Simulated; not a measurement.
## Nudged elastic band run: BrCl₂H₃OSi

The input (input.yaml):

```yaml
crystal:
  periodic: [false, false, false]
  atoms:
    - { symbol: Si, position_ang: [-1.247872, -0.58147, -0.456657] }
    - { symbol: Br, position_ang: [0.11783, -2.135147, 0.334627] }
    - { symbol: Cl, position_ang: [-0.536734, 0.202226, -2.198774] }
    - { symbol: Cl, position_ang: [-1.523612, 0.891523, 0.945701] }
    - { symbol: H, position_ang: [-2.539474, -1.211548, -0.709702] }
    - { symbol: H, position_ang: [2.342932, 0.301837, 0.676125] }
    - { symbol: O, position_ang: [1.88915, 1.055087, 0.329532] }
    - { symbol: H, position_ang: [1.497781, 1.477695, 1.079046] }
basis:
  gaussian: { orbitals: def2-SVP }
hamiltonian:
  xc: hf
neb:
  order_check: false
  images: 5
  f_tol: 0.05
  max_iterations: 60
  final_atoms:
    - { symbol: Si, position_ang: [-0.99590397, 0.42752513, -0.44931021] }
    - { symbol: Br, position_ang: [2.43334461, -2.50101096, 1.27569143] }
    - { symbol: Cl, position_ang: [-0.95345242, 1.17660659, -2.3586739] }
    - { symbol: Cl, position_ang: [-2.18790792, 1.64833475, 0.69064303] }
    - { symbol: H, position_ang: [-1.51477422, -0.93184962, -0.44983171] }
    - { symbol: H, position_ang: [1.67564548, -1.3908491, 0.84494085] }
    - { symbol: O, position_ang: [0.51646947, 0.39031024, 0.1710061] }
    - { symbol: H, position_ang: [1.02657997, 1.18113598, 0.27543242] }
  initial_path:
    images:
      - { positions_ang: [[-1.247872, -0.58147, -0.456657], [0.11783, -2.135147, 0.334627], [-0.536734, 0.202226, -2.198774], [-1.523612, 0.891523, 0.945701], [-2.539474, -1.211548, -0.709702], [2.342932, 0.301837, 0.676125], [1.88915, 1.055087, 0.329532], [1.497781, 1.477695, 1.079046]] }
      - { positions_ang: [[-1.08719738, -0.40465857, -0.41542073], [0.40014287, -2.13270992, 0.13140062], [-0.55708411, 0.16488521, -2.23500733], [-1.56871343, 1.16361639, 0.71235281], [-2.20736239, -1.13419695, -0.3228316], [2.11298949, 0.06526247, 0.60096331], [1.59302319, 0.93030933, 0.36987236], [1.31420276, 1.34769505, 1.15856856]] }
      - { positions_ang: [[-0.92652275, -0.22784715, -0.37418446], [0.68245574, -2.13027285, -0.07182576], [-0.57743422, 0.12754441, -2.27124067], [-1.61381487, 1.43570979, 0.47900462], [-1.87525078, -1.05684591, 0.06403879], [1.88304699, -0.17131206, 0.52580162], [1.29689637, 0.80553165, 0.41021273], [1.13062451, 1.21769511, 1.23809112]] }
      - { positions_ang: [[-0.76584813, -0.05103572, -0.33294819], [0.96476861, -2.12783577, -0.27505213], [-0.59778433, 0.09020362, -2.307474], [-1.6589163, 1.70780318, 0.24565643], [-1.54313916, -0.97949486, 0.45090919], [1.65310448, -0.40788659, 0.45063993], [1.00076956, 0.68075398, 0.45055309], [0.94704627, 1.08769516, 1.31761368]] }
      - { positions_ang: [[-0.84253341, 0.10848456, -0.37173553], [1.45429395, -2.2522275, 0.24186239], [-0.71634036, 0.45233794, -2.32454064], [-1.83524684, 1.68798037, 0.3939853], [-1.53368418, -0.96361311, 0.15066222], [1.66061815, -0.73554076, 0.58207357], [0.8393362, 0.5839394, 0.35737076], [0.97355751, 1.1188421, 0.97021993]] }
      - { positions_ang: [[-0.91921869, 0.26800484, -0.41052287], [1.94381928, -2.37661923, 0.75877691], [-0.83489639, 0.81447227, -2.34160727], [-2.01157738, 1.66815756, 0.54231416], [-1.5242292, -0.94773137, -0.14958475], [1.66813181, -1.06319493, 0.71350721], [0.67790283, 0.48712482, 0.26418843], [1.00006874, 1.14998904, 0.62282617]] }
      - { positions_ang: [[-0.99590397, 0.42752513, -0.44931021], [2.43334461, -2.50101096, 1.27569143], [-0.95345242, 1.17660659, -2.3586739], [-2.18790792, 1.64833475, 0.69064303], [-1.51477422, -0.93184962, -0.44983171], [1.67564548, -1.3908491, 0.84494085], [0.51646947, 0.39031024, 0.1710061], [1.02657997, 1.18113598, 0.27543242]] }
```

Command:

```bash
$ dft run input.yaml --threads 2 --pin off --max-ram 3072MiB --backend cpu --events-out ev --progress --plain --runs-dir out
```

Output, in part (warnings, iteration lines, the closing report on the highest movable image, with atoms numbered from 0):

```
NEB end point (image 0): max|allowed force component| = 5.453e-3 eV/Å (the criterion of neb.relax_end_points is 1.000e-2)
NEB end point (image 6): max|allowed force component| = 1.839e-2 eV/Å (the criterion of neb.relax_end_points is 1.000e-2)
NEB iter   1: max|band force component| = 1.078e1 eV/Å  barrier→ = 2.3327 eV  barrier← = 2.6838 eV  Δτ_max = 0.2000 Å  (230 SCF iters)
NEB iter   2: max|band force component| = 3.050e0 eV/Å  barrier→ = 1.4714 eV  barrier← = 1.8225 eV  Δτ_max = 0.2000 Å  (161 SCF iters)
NEB iter   3: max|band force component| = 3.754e0 eV/Å  barrier→ = 1.1970 eV  barrier← = 1.5481 eV  Δτ_max = 0.0989 Å  (158 SCF iters)
NEB iter   4: max|band force component| = 8.173e-1 eV/Å  barrier→ = 1.0779 eV  barrier← = 1.4290 eV  Δτ_max = 0.0645 Å  (161 SCF iters)
NEB iter   5: max|band force component| = 5.412e-1 eV/Å  barrier→ = 1.0135 eV  barrier← = 1.3647 eV  Δτ_max = 0.2000 Å  (163 SCF iters)
NEB iter   6: max|band force component| = 2.318e0 eV/Å  barrier→ = 1.0626 eV  barrier← = 1.4137 eV  Δτ_max = 0.1011 Å  (162 SCF iters)
NEB iter   7: max|band force component| = 3.537e-1 eV/Å  barrier→ = 0.9730 eV  barrier← = 1.3241 eV  CI = image 3  Δτ_max = 0.1996 Å  (161 SCF iters)
NEB iter   8: max|band force component| = 1.205e0 eV/Å  barrier→ = 1.1117 eV  barrier← = 1.4629 eV  CI = image 3  Δτ_max = 0.0998 Å  (163 SCF iters)
NEB iter   9: max|band force component| = 1.168e0 eV/Å  barrier→ = 1.1213 eV  barrier← = 1.4724 eV  CI = image 3  Δτ_max = 0.0574 Å  (164 SCF iters)
NEB iter  10: max|band force component| = 5.263e-1 eV/Å  barrier→ = 1.0889 eV  barrier← = 1.4400 eV  CI = image 3  Δτ_max = 0.0665 Å  (163 SCF iters)
NEB iter  11: max|band force component| = 2.937e-1 eV/Å  barrier→ = 1.0702 eV  barrier← = 1.4213 eV  CI = image 3  Δτ_max = 0.0690 Å  (165 SCF iters)
NEB iter  12: max|band force component| = 2.202e-1 eV/Å  barrier→ = 1.0668 eV  barrier← = 1.4179 eV  CI = image 3  Δτ_max = 0.0546 Å  (157 SCF iters)
NEB iter  13: max|band force component| = 2.486e-1 eV/Å  barrier→ = 1.0619 eV  barrier← = 1.4130 eV  CI = image 3  Δτ_max = 0.0273 Å  (147 SCF iters)
NEB iter  14: max|band force component| = 1.811e-1 eV/Å  barrier→ = 1.0609 eV  barrier← = 1.4120 eV  CI = image 3  Δτ_max = 0.0274 Å  (166 SCF iters)
NEB iter  15: max|band force component| = 7.785e-2 eV/Å  barrier→ = 1.0581 eV  barrier← = 1.4093 eV  CI = image 3  Δτ_max = 0.0141 Å  (164 SCF iters)
NEB iter  16: max|band force component| = 4.920e-2 eV/Å  barrier→ = 1.0578 eV  barrier← = 1.4090 eV  CI = image 3  Δτ_max = 0.0000 Å  (309 SCF iters)
Total energy: -104935.54438182 eV, -3856.3101281652 hartree
Atom 0 at    -0.702123    -0.003081    -0.274268 Å, force     0.003046    -0.015480     0.020076 eV/Å
Atom 1 at     1.123071    -2.236076    -0.236140 Å, force    -0.002171     0.017300     0.007485 eV/Å
Atom 2 at    -0.595095     0.133167    -2.289036 Å, force    -0.000374     0.002716    -0.019818 eV/Å
Atom 3 at    -1.611920     1.782279     0.340750 Å, force     0.003013    -0.010890    -0.002750 eV/Å
Atom 4 at    -1.499307    -1.019853     0.368723 Å, force    -0.004207     0.001680    -0.005399 eV/Å
Atom 5 at     1.467494    -0.315797     0.523957 Å, force    -0.018201    -0.028892    -0.028053 eV/Å
Atom 6 at     0.860105     0.471259     0.471346 Å, force     0.018061     0.038427     0.049260 eV/Å
Atom 7 at     0.957777     1.188304     1.094567 Å, force     0.000832    -0.004860    -0.020799 eV/Å
Dipole moment:    -0.029991     1.012223     0.573384 e Å
```

It converged. Neighbouring images differ by up to 1.3 eV, so the band resolves the path poorly. A vibrational analysis at the climbing image gives one clearly imaginary mode, 148i cm⁻¹: a first-order saddle point. The orbitals stay closed-shell, which can raise the energy where a bond breaks towards radicals; this wasn't checked here.

Final band (atoms are numbered from 1 in the order of the input):

```tsv
image	path coordinate (Å)	energy (kJ/mol)	Si1–Br2 (Å)	H6–O7 (Å)	Si1–O7 (Å)
0	0.00	0.0	2.21	0.95	3.62
1	1.03	26.2	2.24	0.95	2.79
2	2.06	81.1	2.37	0.95	2.01
3	3.08	102.1	2.88	1.00	1.79
4	4.30	-19.8	3.71	1.98	1.64
5	5.52	-32.8	4.52	2.25	1.63
6	6.73	-33.9	4.83	2.23	1.64
```

Time of the run: 98 s on 2 threads of Intel(R) Xeon(R) 6975P-C (Granite Rapids) (shared host), peak memory 0.33 GiB.
